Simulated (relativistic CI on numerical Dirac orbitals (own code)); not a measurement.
# Mt46+: q coefficients and field-shift factors

Computed by Dirac-Coulomb-Breit CI, KLI orbitals optimised for each configuration, derivatives by finite differences, unscaled Slater integrals, QED left out (own radial code, finite nucleus).

Configurations in the expansion (outside the closed core [Kr] 4d10 4f14): 5s²5p, 5s5p², 5s²5d, 5p³, 5s²5f, 5s5p5d, 5s5p5f, 5p5d². Levels of other configurations are missing.

With x = (α/α₀)² − 1 an excitation energy changes as ω = ω₀ + qx; K = 2q/ω₀ is the relative enhancement. Terms are leading LS components, so labels can repeat. The field-shift factor is F = δν/δ⟨r²⟩ for the transition from the lowest level.

Lowest level 5s²5p ²P°1/2.

| Level | ω₀ (cm⁻¹) | q (cm⁻¹) | K | F (GHz/fm²) |
| --- | --- | --- | --- | --- |
| 5s5p² ⁴P1/2 | 874239 | 246100 | 0.563 | -19700 |
| 5s²5p ²P°3/2 | 1833939 | 3.091e+06 | 3.37 | -5090 |
| 5s5p² ⁴P3/2 | 2601548 | 3.322e+06 | 2.55 | -24600 |
| 5s5p² ²D5/2 | 2668622 | 3.328e+06 | 2.49 | -24500 |
| 5s5p² ²D3/2 | 2752800 | 3.3e+06 | 2.4 | -24000 |
| 5s5p² ²P1/2 | 2761910 | 3.292e+06 | 2.38 | -24300 |
| 5s²5d ²D3/2 | 3192082 | 3.163e+06 | 1.98 | -5210 |
| 5s²5d ²D5/2 | 3503269 | 3.519e+06 | 2.01 | -4940 |
| 5p³ ²P°3/2 | 3614598 | 3.569e+06 | 1.97 | -43400 |
| 5s5p5d ⁴F°3/2 | 3900138 | 3.417e+06 | 1.75 | -24600 |
| 5s5p5d ⁴F°5/2 | 3963452 | 3.43e+06 | 1.73 | -24400 |
| 5s5p5d ⁴D°1/2 | 4049567 | 3.404e+06 | 1.68 | -24400 |
| 5s5p5d ²P°3/2 | 4059685 | 3.401e+06 | 1.68 | -24600 |
| 5s5p5d ⁴P°5/2 | 4270189 | 3.74e+06 | 1.75 | -24300 |
| 5s5p5d ⁴F°7/2 | 4322215 | 3.761e+06 | 1.74 | -24300 |
| 5s5p5d ²F°5/2 | 4359121 | 3.743e+06 | 1.72 | -24400 |
| 5s5p5d ²P°3/2 | 4372697 | 3.749e+06 | 1.71 | -24800 |
| 5s5p² ⁴P5/2 | 4473404 | 6.398e+06 | 2.86 | -29500 |
| 5s5p² ²S1/2 | 4594529 | 6.391e+06 | 2.78 | -29400 |
| 5s5p² ²P3/2 | 4612120 | 6.357e+06 | 2.76 | -29100 |
| 5s²5f ²F°5/2 | 5084366 | 3.55e+06 | 1.4 | -4820 |
| 5s²5f ²F°7/2 | 5178495 | 3.625e+06 | 1.4 | -4790 |
| 5p³ ⁴S°3/2 | 5410643 | 6.62e+06 | 2.45 | -48700 |

At this charge energies of transitions that change n are usually good to better than 1 %, and those within a shell (Δn = 0) to a few per cent.
